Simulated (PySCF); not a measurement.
Property card for `C#C[Si@@H](C=C)[CH2][GeH3]`

Compound: C₅H₁₀GeSi.
Numbering: `[CH:1]#[C:2][Si@@H:3]([CH:4]=[CH2:5])[CH2:6][GeH3:7]` (hydrogens: H8 on C1; H9 on Si3; H10 on C4; H11, H12 on C5; H13, H14 on C6; H15, H16, H17 on Ge7)

Among its groups: alkyne, C=C double bond, Si–H bond and C–Si bond.

**PBE0-D3(BJ)/def2-SVP geometry optimisation, gas phase (PySCF)**

| Item | Value |
| --- | --- |
| Point group | C1 |
| Rotational constants A, B, C | 1.945, 0.772, 0.587 GHz |

B3LYP/def2-SVPD ground state, ΔSCF and vertical TDDFT (core frozen in the response) (PySCF):

| Item | Value |
| --- | --- |
| Dipole moment | 1.04 D |
| HOMO energy | -7.71 eV |
| LUMO energy | -0.83 eV |
| HOMO–LUMO gap | 6.88 eV |
| Lowest singlet excitation | 5.89 eV (211 nm, f = 0.006) |
| Strongest line among the 10 lowest singlet transitions | S10 at 7.19 eV (172 nm, f = 0.247) |
| Lowest triplet excitation (Tamm–Dancoff) | 4.28 eV |
| Static isotropic polarisability | 117.1 au |
| Vertical ionisation energy | 9.55 eV |
| Electronic spatial extent ⟨r²⟩ about the centre of nuclear charge | 1836 bohr² |

CAM-B3LYP/pcSseg-1 ground state and GIAO shieldings, non-relativistic (PySCF):

| Item | Value |
| --- | --- |
| 13C chemical shifts (computed TMS as zero) by class | 146.9 (C4), 145.3 (C5), 106.0 (C1), 89.2 (C2), -13.0 (C6) ppm |
| 1H chemical shifts (computed TMS as zero) by class | 6.39 (H10), 6.25 (H11), 6.01 (H12), 4.43 (H9), 4.02 (H15/H16/H17), 2.32 (H8), -0.05 (H13), -0.15 (H14) ppm |
| Isotropic shieldings of nuclei other than C and H, by class | 389 (Si3), 1542 (Ge7) ppm |

Monoisotopic mass (most abundant isotopes): 171.9764 u.

The ΔSCF ionisation energy exceeds −ε(HOMO) by 1.84 eV with B3LYP. No computed singlet falls in the visible range (750 to 380 nm, 1.65 to 3.26 eV); S1 lies 2.63 eV above its blue end. With B = h/(8π²I), that is 505.379 GHz u Å² over I, the principal moments of inertia are 259.8, 655.0 and 860.9 u Å² (most abundant isotopes); the inertial defect Ic − Ia − Ib is -53.9 u Å² (zero for a rigid planar frame, negative otherwise). S1 lies 0.99 eV below the HOMO–LUMO gap; its leading configuration is HOMO→LUMO, weight 0.33, beside HOMO−2→LUMO, weight 0.23. The largest Löwdin shares of the HOMO are 0.22 on C4, 0.20 on C5, 0.19 on C1 and 0.19 on C2. The 10 singlets span 5.89 to 7.19 eV, and their oscillator strengths add up to 0.46.

 Relativistic effects, spin–orbit coupling among them, are left out although an element past zinc is present. Atoms bound to Ge lack the heavy atom's spin–orbit term in their shielding, so their NMR values are less reliable. NMR classes are plain means over equivalent atoms (diastereotopic ones count apart unless rotation or inversion swaps them), as if these changed places fast; in this geometry the members of some classes differ.

For the TDDFT job (B3LYP/def2-SVPD), hardware: Arm Neoverse V1, one thread, no GPU (shared host). Cost: 7.4 min wall (with the writing of density and orbital grids), 1.2 GiB resident at most.

Shape of the structure used: `[CH:1]#[C:2][Si@@H:3]([CH:4]=[CH2:5])[CH2:6][GeH3:7]`: C2–Si3–C4–C5 126°, C2–Si3–C6–Ge7 56°.

One conformer stands for the species.
